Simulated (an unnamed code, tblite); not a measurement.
Cost and result up the ladder for Ni(dadMe)(CCH)2 (C₈H₁₀N₂Ni) (21 atoms). The state is a singlet with charge 0. Geometry: PBE0-D4/def2-SVP.

```xyz
21

Ni    0.257    0.544    0.057
N     0.719   -1.325    0.312
C     1.988   -1.828    0.762
C    -0.240   -2.130    0.029
C    -1.474   -1.500   -0.417
N    -1.446   -0.218   -0.479
C    -2.605    0.519   -0.906
H     2.772   -1.470    0.080
H     2.000   -2.928    0.827
H     2.221   -1.377    1.737
H    -0.146   -3.221    0.118
H    -2.362   -2.089   -0.685
H    -3.449   -0.143   -1.156
H    -2.885    1.227   -0.114
H    -2.329    1.141   -1.769
C    -0.235    2.275   -0.209
C    -0.628    3.416   -0.411
H    -0.949    4.427   -0.581
C     1.872    1.195    0.582
C     2.978    1.567    0.951
H     3.942    1.919    1.271
```

The unnamed code on 4 threads of AMD EPYC 9R45 on a shared host; xTB runs through tblite. Times are rough, summed over both states, and most runs start from the orbitals of an earlier one. No level here is sound enough to serve as a yardstick. The other state is a triplet at its own geometry.

The xTB rows come from tblite.

Run but left out: HF/STO-3G (singlet: restricted singlet, unstable in another Hartree–Fock run and untested here); HF/def2-SVP, MP2/def2-SVP (singlet: restricted singlet, unstable towards broken spin symmetry).

xTB has no spin-polarisation term.

| level | functions | wall time | triplet − singlet (eV) | remarks |
| --- | --- | --- | --- | --- |
| GFN1-xTB | 69 | – | 1.39 | – |
| GFN2-xTB | 59 | – | 1.41 | – |
| PBE-D4/def2-TZVP | 415 | 13 s | 1.24 | restricted SCF unstable in HF (singlet) |
| revPBE-D4/def2-TZVP | 415 | 14 s | 1.21 | restricted SCF unstable in HF (singlet) |
| B97M-V/def2-TZVP | 415 | 81 s | 1.18 | restricted SCF unstable in HF (singlet) |
